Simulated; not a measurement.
Reactions of `CB[SiH2]OC`.

Gas-phase electronic energies from the program, PBE0-D4/def2-TZVP geometries. CBS: MP2 limit from def2 TZ/QZ plus the TZ coupled-cluster correction, frozen cores. This one scheme is used for every species. Functionals use def2-TZVPP. B3LYP here is the variant with VWN-RPA as its local correlation; programs differ in this. Triplets are unrestricted, without spin–orbit coupling. Elements past krypton have def2 core potentials. For I, Sb, Zr outer-core shells are correlated without core-valence functions, which leaves a few kJ/mol of doubt a bond. Each species was taken in one conformer, which may not be the lowest.

```json
{"reaction": "`CB[SiH2]OC` + `[CH3][Zr]([OH])([I])[I]` → `C[O][Zr]([CH3])([I])[I]` + `B[SiH2]OC`", "B3LYP-D4 (kJ/mol)": "84", "B2PLYP (kJ/mol)": "81", "CCSD(T)/CBS(def2) (kJ/mol)": "87"}
{"reaction": "`CB[SiH2]OC` + NH₃ → `CB[SiH2]N` + CH₃OH", "B3LYP-D4 (kJ/mol)": "47", "B2PLYP (kJ/mol)": "45", "CCSD(T)/CBS(def2) (kJ/mol)": "45"}
{"reaction": "`CB[SiH2]OC` → `B[SiH2]OC` + `[CH2]` (triplet)", "B3LYP-D4 (kJ/mol)": "479", "B2PLYP (kJ/mol)": "474", "CCSD(T)/CBS(def2) (kJ/mol)": "484"}
{"reaction": "`CB[SiH2]OC` → `CB(C)O[SiH3]`", "B3LYP-D4 (kJ/mol)": "-265", "B2PLYP (kJ/mol)": "-271", "CCSD(T)/CBS(def2) (kJ/mol)": "-270"}
{"reaction": "`CB[SiH2]OC` + `[SiH3][CH2][SbH2]` → `C[BH][SbH2]` + `CO[SiH2]C[SiH3]`", "B3LYP-D4 (kJ/mol)": "-61", "B2PLYP (kJ/mol)": "-67", "CCSD(T)/CBS(def2) (kJ/mol)": "-65"}
{"reaction": "`CB[SiH2]OC` → `BC([SiH3])OC`", "B3LYP-D4 (kJ/mol)": "151", "B2PLYP (kJ/mol)": "155", "CCSD(T)/CBS(def2) (kJ/mol)": "154"}
{"reaction": "`CB[SiH2]OC` + `NC[SiH2]N` → `B[SiH2]OC` + `CC(N)[SiH2]N`", "B3LYP-D4 (kJ/mol)": "49", "B2PLYP (kJ/mol)": "47", "CCSD(T)/CBS(def2) (kJ/mol)": "44"}
{"reaction": "`CB[SiH2]OC` + `CCS` → `CBSCC` + `CO[SiH3]`", "B3LYP-D4 (kJ/mol)": "-125", "B2PLYP (kJ/mol)": "-130", "CCSD(T)/CBS(def2) (kJ/mol)": "-127"}
{"reaction": "`CB[SiH2]OC` → `B[SiH](C)CO`", "B3LYP-D4 (kJ/mol)": "119", "B2PLYP (kJ/mol)": "120", "CCSD(T)/CBS(def2) (kJ/mol)": "114"}
{"reaction": "`CB[SiH2]OC` + H₂O → `CB[SiH2]O` + CH₃OH", "B3LYP-D4 (kJ/mol)": "4", "B2PLYP (kJ/mol)": "1", "CCSD(T)/CBS(def2) (kJ/mol)": "6"}
```

Largest T1 diagnostic: 0.014, for `C[O][Zr]([CH3])([I])[I]`.

Wall times of runs on species here (3 to 15 atoms): PBE0-D4/def2-TZVPP single point (21 runs), 0.2 to 13 s each on 2 to 4 threads, plus one NVIDIA H100 GPU for 3 of the runs; B3LYP-D4/def2-TZVPP single point (21 runs), 0.25 to 14 s each on 2 to 4 threads, plus one NVIDIA H100 GPU for 3 of the runs; CCSD(T)/def2-TZVPP single point (21 runs), 0.3 s to 12 min each on 2 to 4 threads, plus one NVIDIA H100 GPU for 3 of the runs; PBE0-D4/def2-TZVP vibrational analysis (15 runs), 0.8 s to 5.7 min each on 2 to 4 threads, plus one NVIDIA H100 GPU for one of the runs. They ran on various AMD EPYC, Arm Neoverse and Intel Xeon processors (where recorded). Some hosts and some GPUs were shared with other jobs. The program was a development build.
